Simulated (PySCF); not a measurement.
[Ni(NCH)3]3+ holds Ni(III), d7, at total charge +3. The structure is a model geometry with rigid ligands and bond lengths from ionic radii, not a minimum; coordination trigonal planar, point group D3h, metal–donor distances 1.84 Å.

Method (PySCF 2.14, density fitting): CASSCF(7,5) with orbitals averaged over all microstates of the shell, strongly contracted NEVPT2 on the averaged canonical orbitals; basis x2c-TZVPall on the metal, x2c-SVPall elsewhere; spin-free X2C; gas phase; spin-orbit coupling by state interaction with the mean-field operator over all roots.

CASSCF energies above the lowest CASSCF root:

```tsv
state	CASSCF / cm⁻¹
4A2'	0
4E''	2786
4A1''	7700
4A2''	7925
4E'	7961
2E'	19297
2A2''	21626
4E''	22012
2A1''	22094
2E'	22885
2A1'	23080
2E''	23148
2E''	24435
2E''	26444
2A2'	26980
2E'	30767
2A1''	31438
2A2''	31848
2A1'	32326
2E'	32933
2E'	34032
2E''	34206
```

How does dynamic correlation (SC-NEVPT2) move these states?


| state | NEVPT2 / cm⁻¹ | shift / cm⁻¹ |
| --- | --- | --- |
| 4A2' | 0 | 0 |
| 4E'' | 3214 | +428 |
| 4A1'' | 11170 | +3471 |
| 4A2'' | 11256 | +3331 |
| 4E' | 10604 | +2644 |
| 2E' | 17418 | -1879 |
| 2A2'' | 20650 | -976 |
| 4E'' | 21078 | -934 |
| 2A1'' | 20858 | -1236 |
| 2E' | 21160 | -1725 |
| 2A1' | 21432 | -1648 |
| 2E'' | 19938 | -3210 |
| 2E'' | 23347 | -1088 |
| 2E'' | 23267 | -3176 |
| 2A2' | 23030 | -3950 |
| 2E' | 31551 | +784 |
| 2A1'' | 32918 | +1480 |
| 2A2'' | 33148 | +1300 |
| 2A1' | 32221 | -105 |
| 2E' | 33822 | +890 |
| 2E' | 32528 | -1504 |
| 2E'' | 35456 | +1250 |

The geometry is a model, and the complex may not exist in this form. NEVPT2 lifts 4E' from 7961 to 10604 cm⁻¹; on the d shell alone such lifts tend to overshoot. NEVPT2 on the d shell alone tends to put d–d bands too high for such charged or covalently bound ions. Gaps between spin states lean to high spin in this active space.

Timing: the PySCF run behind this (10 atoms in its input) took 11 s of wall time on one thread of Arm Neoverse V1, with a peak memory of 0.33 GiB. The host was shared, so the time is rough.
